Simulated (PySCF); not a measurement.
Choosing a molecule for a target property.

All species are isolated and taken at one optimised geometry, non-relativistic unless stated; the electronic structure was computed with PySCF and density fitting.

Dipoles, sizes and rotational constants follow the conformer. The torsions of the flexible species, by atom-mapped SMILES:
- `[CH2:1]=[CH:2][CH2:3][C@@H:4]([F:5])[C:6](=[O:7])[NH:8][CH3:9]`: C1–C2–C3–C4 122°, C2–C3–C4–F5 63°, C3–C4–C6–O7 55°, C4–C6–N8–C9 180°
- `[CH3:1]/[N:2]=[CH:3]\[C@H:4]([F:5])[C:6]#[N:7]`: N2–C3–C4–F5 -168°
- `[CH2:1]=[C:2]([F:3])[C:4]([F:5])([F:6])[F:7]`: C1–C2–C4–F5 -120°

**Question.** Wanted: electronic spatial extent ⟨r²⟩ about the centre of nuclear charge between 700 bohr² and 1000 bohr² (wB97X-D/def2-SVPD) and dipole moment above 2.5 D (wB97X-D/def2-SVPD), at PBE0-D3(BJ)/def2-SVP geometries. Which candidate meets both?
A. `C/N=C\[C@H](F)C#N`
B. `Cn1ccnc1F`
C. `C=CC[C@@H](F)C(=O)NC`
D. `[Cl][GaH][Cl]`

**Answer.** A. Computed values:
| species | electronic spatial extent ⟨r²⟩ about the centre of nuclear charge | dipole moment |
| --- | --- | --- |
| [Cl][GaH][Cl] | 582 bohr² | 1.92 D |
| Cn1ccnc1F | 628 bohr² | 4.29 D |
| C/N=C\[C@H](F)C#N | 780 bohr² | 2.82 D |
| C=CC[C@@H](F)C(=O)NC | 1635 bohr² | 2.24 D |

**Question.** Wanted: HOMO–LUMO gap above 11.1 eV (wB97X-D/def2-SVPD) and static isotropic polarisability below 50 au (wB97X-D/def2-SVPD), at PBE0-D3(BJ)/def2-SVP geometries. Which candidate meets both?
A. `FC(F)(F)C(F)=C`
B. `[H][Ga]([Cl])[Cl]`
C. `Cn1ccnc1F`
D. `C=CC[C@@H](F)C(=O)NC`

**Answer.** A. Computed values:
```csv
species,HOMO–LUMO gap,static isotropic polarisability
Cn1ccnc1F,10.56 eV,59.1 au
[H][Ga]([Cl])[Cl],10.94 eV,54.6 au
C=CC[C@@H](F)C(=O)NC,11.31 eV,86.5 au
FC(F)(F)C(F)=C,11.51 eV,40.7 au
```

Run times: 5 timed runs behind this (TDDFT wB97X-D/def2-SVPD; inputs of 4 to 19 atoms) took 5.4 s to 8.7 min of wall time each (median 43 s), on one thread of Arm Neoverse V1 (where recorded). Some hosts were shared with other jobs.
